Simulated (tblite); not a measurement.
C4H12Si2.
SMILES with atom numbers: `[CH3:1][SiH2:2][SiH2:3][CH:4]1[CH2:5][CH2:6]1` (hydrogens: H7, H8, H9 on C1; H10, H11 on Si2; H12, H13 on Si3; H14 on C4; H15, H16 on C5; H17, H18 on C6)

Computed with GFN2-xTB (tblite), gas phase: Langevin dynamics at 200 K from the optimised GFN2-xTB geometry, time step 0.5 fs, friction 0.01 fs⁻¹, 2000 steps.

Start geometry:
```
atom  x, y, z in Å
C1      2.841   -0.528   -0.274
Si2     1.523    0.490    0.645
Si3    -0.144    1.158   -0.818
C4     -1.775    0.259   -0.514
C5     -2.221   -0.059    0.885
C6     -1.785   -1.160   -0.022
H7      3.625   -0.866    0.398
H8      2.408   -1.409   -0.740
H9      3.310    0.059   -1.058
H10     1.045   -0.341    1.763
H11     2.207    1.628    1.278
H12     0.196    0.911   -2.231
H13    -0.441    2.597   -0.722
H14    -2.578    0.506   -1.201
H15    -1.573    0.213    1.705
H16    -3.272    0.027    1.122
H17    -2.534   -1.836   -0.410
H18    -0.840   -1.642    0.181
```

The statistics below take the 31 frames saved every 25 fs from 250 to 1000 fs; their kinetic temperature (all 3N coordinates) averages 195 K.

**Question.** How do the bond lengths spread?

**Answer.** 
```csv
bond,start (Å),mean (Å),standard deviation (Å),shortest (Å),longest (Å)
C1–Si2,1.901,1.913,0.040,1.846,2.000
Si2–Si3,2.316,2.325,0.032,2.262,2.393
Si3–C4,1.888,1.891,0.023,1.839,1.936
C4–C5,1.502,1.511,0.023,1.454,1.550
C5–C6,1.492,1.496,0.021,1.456,1.542
C4–C6,1.502,1.507,0.018,1.471,1.545
C1–H7,1.086,1.091,0.019,1.062,1.132
C1–H8,1.087,1.089,0.022,1.033,1.126
C1–H9,1.087,1.087,0.017,1.050,1.116
Si2–H10,1.473,1.480,0.040,1.411,1.559
Si2–H11,1.471,1.478,0.037,1.416,1.552
Si3–H12,1.474,1.478,0.028,1.417,1.531
Si3–H13,1.472,1.478,0.035,1.409,1.544
C4–H14,1.085,1.085,0.020,1.046,1.140
C5–H15,1.081,1.083,0.026,1.041,1.146
C5–H16,1.080,1.084,0.027,1.036,1.128
C6–H17,1.081,1.083,0.022,1.043,1.132
C6–H18,1.081,1.082,0.013,1.057,1.107
```

**Question.** Give the same statistics for bond angles, one of each kind among heavy atoms.

**Answer.** 
| angle | start (°) | mean (°) | standard deviation (°) | smallest (°) | largest (°) |
| --- | --- | --- | --- | --- | --- |
| C1–Si2–Si3 | 110.4 | 114.0 | 3.8 | 104.2 | 120.8 |
| Si2–Si3–C4 | 112.5 | 115.1 | 3.6 | 106.2 | 120.6 |
| Si3–C4–C5 | 120.5 | 120.7 | 4.8 | 110.7 | 129.2 |
| Si3–C4–C6 | 120.6 | 120.7 | 4.8 | 109.6 | 132.1 |
| C5–C4–C6 | 59.5 | 59.4 | 1.4 | 57.2 | 62.6 |
| C4–C5–C6 | 60.2 | 60.1 | 0.9 | 58.5 | 62.4 |

**Question.** How far does each atom move about its mean position (frames aligned on the start, all atoms weighted alike), and what rms force does it feel?

**Answer.** 
```tsv
atom	rms displacement (Å)	rms force (eV/Å)
C1	0.30	1.35
Si2	0.21	1.26
Si3	0.12	0.99
C4	0.12	1.25
C5	0.22	1.54
C6	0.20	1.39
H7	0.43	0.71
H8	0.62	0.77
H9	0.73	0.67
H10	0.61	0.68
H11	0.58	0.63
H12	0.30	0.50
H13	0.26	0.64
H14	0.28	0.72
H15	0.39	0.91
H16	0.34	0.99
H17	0.27	0.85
H18	0.40	0.58
```

The displacements run from 0.12 to 0.73 Å, the largest at H9.

**Question.** How widely does the potential energy scatter, against a harmonic estimate?

**Answer.** Mean 0.41 eV above the start, standard deviation 0.080 eV, range 0.30 to 0.59 eV. For 48 classical harmonic modes at 200 K the canonical values are 48kT/2 = 0.41 eV and kT·√(48/2) = 0.084 eV.

The run is classical and short, so these are rough statistics of one trajectory.

The cost below is that of the whole dynamics run. On one thread, Intel Xeon at 2.50 GHz (x86_64), shared host with 64 logical CPUs at a one-minute load of 40, this took 54 s wall, 48 s CPU and 0.18 GiB of memory at its peak.
